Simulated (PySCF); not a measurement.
Structure problem from calculated spectra and properties.

Elements present: C, F and O. Monoisotopic mass: 209.9752 u.

| Quantity | Value |
| --- | --- |
| UV, strongest line | among the 10 lowest singlet transitions: S9 at 9.34 eV (133 nm, f = 0.079) [TDDFT wB97X-D/def2-SVPD] |
| Rotational structure | rotational constants A, B, C: 1.639, 0.432, 0.396 GHz [PBE0-D3(BJ)/def2-SVP] |
| Dipole | 1.32 D [wB97X-D/def2-SVPD] |
| Couplings | largest of the computed one-bond spin–spin couplings (means over like bonds): 19F–13C -355.4 (×6) Hz [B3LYP/pcJ-1] |
| Triplet | lowest triplet excitation (Tamm–Dancoff): 4.51 eV [TDA wB97X-D/def2-SVPD] |
| 13C NMR | chemical shifts (computed TMS as zero) by class: 161.2 (2 C), 124.2 (2 C) ppm [GIAO B3LYP/pcSseg-2] |
| Polarisability | 61.7 au [wB97X-D/def2-SVPD] |

Electronic properties: PySCF, gas phase, density fitting. Levels stand in brackets. NMR shifts are as computed; neighbouring signals can stand in another order in a measured spectrum. One conformer (not necessarily the lowest) at the PBE0-D3(BJ)/def2-SVP geometry, without solvent, vibrations or thermal averaging. NMR values are class means; diastereotopic atoms form classes of their own.

**Question.** Which formula fits the mass and the elements?

**Answer.** C4F6O3 (calculated 209.9752). No other formula that holds each of these elements comes within 0.0003 u with a fitting electron parity and a possible valence count.

**Question.** Give a SMILES that accounts for the data.

**Answer.** Numbering: `[O:1]=[C:2]([O:3][C:4](=[O:5])[C:6]([F:7])([F:8])[F:9])[C:10]([F:11])([F:12])[F:13]`. Its formula, C4F6O3, gives 2 degrees of unsaturation: 0 rings and 2 π bonds in the structure found. 4 carbons fall into 2 classes; from least to most shielded: anhydride carbonyl carbon [C2/C4] (161.2 ppm, 2 C), CF3 carbon [C6/C10] (124.2 ppm, 2 C). The couplings run between: -355.4 Hz, fluorine of a CF3 group [F7] and CF3 carbon [C6] (with 5 like pairs). The optimised geometry has point group C2 and is an asymmetric top. Structure: `O=C(OC(=O)C(F)(F)F)C(F)(F)F` ((CF3CO)2O). The assignments are read from this structure; whether some other isomer fits the data as well wasn't checked.

Shape of the structure used: `[O:1]=[C:2]([O:3][C:4](=[O:5])[C:6]([F:7])([F:8])[F:9])[C:10]([F:11])([F:12])[F:13]`: O1–C2–O3–C4 21°, C2–O3–C4–O5 21°, O3–C4–C6–F7 -61°, O1–C2–C10–F11 119°.

One-bond C–F couplings are unscaled; at this level they come out some 30 % too large in size.

Wall time of the runs with 13 atoms in the input: TDDFT wB97X-D/def2-SVPD, 60 s; B3LYP/pcJ-1 indirect spin-spin coupling, 86 s; B3LYP/pcSseg-2 NMR shielding, 92 s; PBE0-D3(BJ)/def2-SVP geometry optimisation, 2.8 min. They ran on 2 threads of Intel Xeon Platinum 8488C. Each time covers all that its run computed. The hosts were shared with other jobs, which can slow a run.
